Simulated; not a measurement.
Frontier orbitals of `F[SiH2]C1(F)CO1`.

Charge 0, multiplicity 1. The structure was optimised at the PBE0-D4/def2-TZVP level. It is one conformer, not always the lowest. Basis def2-TZVPP, the Gaussian-basis code of the program.

Orbital energies of one run (eV). Highest occupied ones, from the top: -8.28, -8.98, -9.81, -9.98, -11.73, -12.07, -12.42, -12.68, -12.84, -13.25, -14.41, -14.83, -15.99, -18.00. Empty: -0.48, 0.75, 0.99, 1.35, 1.71, 1.84.

Problem. Which functional gave them?
A. LDA (SPW92)
B. r2SCANh
C. B3LYP
D. revPBE

Solution. C. HOMO energies: B3LYP -8.28, LDA (SPW92) -7.11, r2SCANh -7.85, revPBE -6.87 eV.

B3LYP here is the variant with VWN-RPA as its local correlation; programs differ in this.

Wall-clock time of a run on this molecule: PBE0-D4/def2-TZVP vibrational analysis, 1.7 min. It ran on 4 threads of Intel Xeon Platinum 8559C. Shared host; development build.
